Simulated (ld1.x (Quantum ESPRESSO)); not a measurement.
## Building the PAW potential for gallium (BLYP, fully relativistic).

ld1.x (Quantum ESPRESSO) 7.5 input, shortened:

```
&input
   title='Ga', zed=31., rel=2, dft='BLYP', iswitch=3,
   config='[Ar] 3d10 4s2 4p1 4d-2', rel_dist='average'
 /
 &inputp
   pseudotype=3, lpaw=.true., tm=.true., lloc=2,
   nlcc=.false.,
   which_augfun='BG', rmatch_augfun=1.25
 /
5
4S  1  0   2.00   0.00  1.60  2.20  0.0
4S  1  0   0.00   2.20  1.60  2.20  0.0
4P  2  1   1.00   0.00  2.40  2.70  0.0
4P  2  1   0.00   0.45  2.40  2.70  0.0
4D  3  2  -2.00  -0.05  2.20  2.20  0.0
 &test
   configts(1)='4s2 4p1'
 /
```

Open shells are filled in proportion to 2j + 1 (rel_dist='average').

All-electron outer shells of the reference configuration (BLYP, scalar-relativistic, ld1.x):

| shell | level (eV) | outermost node (bohr) | outermost maximum (bohr) |
| --- | --- | --- | --- |
| 3p | -98.64 | 0.24 | 0.56 |
| 3d | -19.04 | – | 0.53 |
| 4s | -8.91 | 0.81 | 1.87 |
| 4p | -2.51 | 0.87 | 2.53 |

Q: Does this generation succeed?

A: No. ld1.x (Quantum ESPRESSO) 7.5 stopped with "new_paw_hamiltonian: negative rho": the spherical valence density built from the smooth waves and the augmentation charge turned negative at some radius.

The calculation behind this lasted 0.69 s of wall time on one thread (processor not recorded).
